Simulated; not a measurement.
The numbers below are computed, except where a source is named.
Species: Te2+. Configuration: [Kr] 4d10 5s2 5p2. Code: a radial shooting solver on a logarithmic mesh with Libxc functionals. Model: scalar-relativistic Kohn-Sham, PBE, spin-unpolarised, spherical densities, point nucleus.

Normalised radial functions P(r) = r R(r), r in bohr:

```
   r/bohr * 3p, o 4d, + 5s (the largest magnitude, 1.86, reaches the edge; | marks zero, & curves that meet)
0.0009656                             &
 0.001476                             &
 0.002273                             &+
 0.003473                             &+
  0.00535                             o&
 0.008175                             o*+
  0.01249                             o +*
  0.01924                             o+    *
   0.0294                             o+        *
  0.04493                            +|o            *
   0.0692                          +  |  o            *
   0.1057                           + |     o *
   0.1629                  *          | +     o
   0.2489  *                          |   +  o
   0.3803     *                      &|
   0.5858                o   *  +     |
   0.8952             o              *+
    1.368                   o         *         +
    2.107                          o  *          +
     3.22                             &    +
    4.959                             &+
    7.578                             &
```

3p: eigenvalue -823.46 eV, 1 radial node at r = 0.129 bohr, <r> = 0.320 bohr, 90 % of the charge inside 0.481 bohr. 4d: eigenvalue -60.987 eV, 1 radial node at r = 0.364 bohr, <r> = 0.968 bohr, 90 % of the charge inside 1.48 bohr. 5s: eigenvalue -32.715 eV, 4 radial nodes at r = 0.0346, 0.137, 0.368, 0.912 bohr, <r> = 1.98 bohr, 90 % of the charge inside 2.86 bohr.

Time and hardware: the calculation behind this took 0.11 s of wall time on one thread (processor not recorded).
